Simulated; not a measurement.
Basis-set extrapolation for CF$_{2}$NOSi (`O=C=N[Si](F)F`) radical (PBE0-D4/def2-TZVP geometry, frozen core). Multiplicity 2, UHF reference.

|  | def2-TZVPP | def2-QZVPP |
| --- | --- | --- |
| HF | -655.318110 | -655.344848 |
| MP2 correlation | -1.143309 | -1.241528 |
| CCSD(T) correlation | -1.185730 | not run |

Energies in hartree. Use E(X) = E(∞) + A·exp(−7.88·√X) for Hartree–Fock and E(X) = E(∞) + B·X^(−2.97) for correlation, with X = 3 and 4, and add CCSD(T) minus MP2 of the smaller set to the MP2 limit.

**Question.** What is the CCSD(T) energy at the basis-set limit?

**Answer.** HF limit: -655.344848 + (-0.026738) × 0.13774 = -655.34853. MP2 limit: -1.241528 + (-0.098219) × 0.74074 = -1.31428. Higher-order term: -1.185730 − (-1.143309) = -0.04242. Total: -656.70523 hartree, 5.48 eV below CCSD(T)/def2-TZVPP.

Wall times of runs on this molecule (6 atoms): PBE0-D4/def2-TZVPP single point, 3.1 s; CCSD(T)/def2-TZVPP single point, 4.6 min. They ran on 4 threads of Arm Neoverse V2. The hosts were shared, so the times are rough. The program was a development build.
